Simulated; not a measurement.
Exchange energies: the exact (Fock) value of the Kohn-Sham orbitals and density-functional approximations, as 100 (|E| - |E exact|)/|E exact|, negative where the magnitude is too small. Species: Sb [Kr] 4d10 5s2 5p3; Mg [Ne] 3s2; Rb27+ [Ne]; Cu [Ar] 3d10 4s1. Calculated with a radial shooting solver on a logarithmic mesh with Libxc functionals: non-relativistic Kohn-Sham, exchange-only PBE, spin-polarised, spherical densities, point nucleus. Every spin shell is full or empty, so the densities are truly spherical. Functionals are evaluated on that one density, not self-consistently.

functional,Sb,Mg,Rb27+,Cu
exact (hartree),-163.701,-15.9362,-59.4609,-65.4897
LDA,-4.82,-8.51,-8.19,-5.61
PBEsol,-2.26,-3.56,-3.80,-2.25
PW91,-0.01,+0.06,-0.59,+0.52
OPTX,+1.24,+0.09,-0.01,+1.13
G96,+0.34,+0.20,-0.09,+0.78
EV93,-0.32,+1.95,+0.72,+0.73
revTPSS,-0.93,-0.15,-0.87,-0.27
SCAN,+0.16,+0.36,+0.25,+0.60
r2SCAN,-0.11,+0.16,-0.04,+0.35
MS2,-0.60,+0.37,-0.29,+0.10
TASK,-2.23,-2.91,-2.17,-2.39
MVS,+0.07,-0.10,-0.30,+0.33

Time and hardware: 4 timed runs behind this took 0.13 to 0.31 s of wall time each, on one thread (processor not recorded).
